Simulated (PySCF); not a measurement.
## NMR data sheet: C$_{5}$H$_{11}$NSi$_{2}$

```
Formula                               : C5H11NSi2
SMILES                                : C=C[SiH2]N([SiH3])C1=CC1
InChI                                 : InChI=1S/C5H11NSi2/c1-2-8-6(7)5-3-4-5/h2-3H,1,4,8H2,7H3
Point group of the computed structure : C1
Degrees of unsaturation               : 3
Carbon signals                        : 5
Proton signals                        : 7
```

Atoms are numbered as in `[CH2:1]=[CH:2][SiH2:3][N:4]([SiH3:5])[C:6]1=[CH:7][CH2:8]1`. Hydrogens are named by the atom that carries them. Ha(C1) is cis to Si3; Hb(C1) is trans to Si3.

- GIAO PBE0/pcSseg-1 shieldings
- geometry from GFN2-xTB
- code: PySCF
- single conformer, no solvent, non-relativistic Hamiltonian, rapidly exchanging positions averaged

Referencing at the same level of theory: 1H, 13C, 29Si vs TMS; 15N vs NH3.

| carbon | δC, type | δH (multiplicity) | HMBC from (2–3 bonds) | span of the C tensor (ppm) |
| --- | --- | --- | --- | --- |
| C1 | 144.3, CH2 | Hb(C1) 6.61 (m); Ha(C1) 6.06 (m) | H(C2), H(Si3) | 258 |
| C2 | 142.4, CH | 6.26 (m) | Hb(C1), Ha(C1), H(Si3) | 236 |
| C6 | 133.0, C | – | H(C7), H(Si3), H(Si5), H(C8) | 226 |
| C7 | 74.1, CH | 5.37 (t) | H(C8) | 168 |
| C8 | 13.2, CH2 | 1.52 (m) | H(C7) | 92 |

Other nuclei:
```json
{"atoms": "H(Si3)", "nucleus": "1H", "environment": "hydrogen on a silicon bonded to C, N", "δ (ppm)": "5.20", "σ (ppm)": "26.52"}
{"atoms": "H(Si5)", "nucleus": "1H", "environment": "hydrogen on a silicon bonded to N", "δ (ppm)": "4.83", "σ (ppm)": "26.88"}
{"atoms": "Si3", "nucleus": "29Si", "environment": "silicon bonded to C, N, 2 H", "δ (ppm)": "-29.1", "σ (ppm)": "378.2"}
{"atoms": "Si5", "nucleus": "29Si", "environment": "silicon bonded to N, 3 H", "δ (ppm)": "-51.4", "σ (ppm)": "400.5"}
{"atoms": "N4", "nucleus": "15N", "environment": "enamine nitrogen", "δ (ppm)": "50.6", "σ (ppm)": "217.2"}
```

1. Carbon types of the structure: 1 × C, 2 × CH, 2 × CH2, leaving 5 H on heteroatoms.
2. δC 144.3: terminal =CH2 carbon; as expected for a trigonal carbon in a double bond.
3. δC 142.4: alkene CH; an sp2 carbon of a C=C bond.
4. δC 133.0: alkene carbon bearing nitrogen; the olefinic region.
5. δC 74.1: β carbon of an enol-ether or enamine type C=C; the O or N lone pair pushes π density onto this β carbon and shields it.
6. δC 13.2: three-membered-ring carbon; carbons of three-membered rings are unusually shielded.

Shifts are as computed. Against solution values, carbons near 30 ppm lie about +3 ppm off and those near 130 ppm about +5 ppm. Of 1211 compounds with measured shifts, 218 miss one by over three times the rms of a fit or turn the order of signals round; such compounds aren't used in these exercises. Experimental scales use liquid or dissolved standards, which lie at an offset from isolated NH3 (liquid NH3: subtract about 20 ppm). No couplings were computed; multiplicities are counted from neighbouring protons, with m where these are inequivalent, close in shift, in a saturated or five-membered ring or joined by F or P, and br s for small geminal =CH2 splittings.

Timing: the PBE0/pcSseg-1 NMR shielding run behind this (19 atoms in its input) took 65 s of wall time on one thread of Arm Neoverse V1, with a peak memory of 0.9 GiB. The host was shared with other jobs.
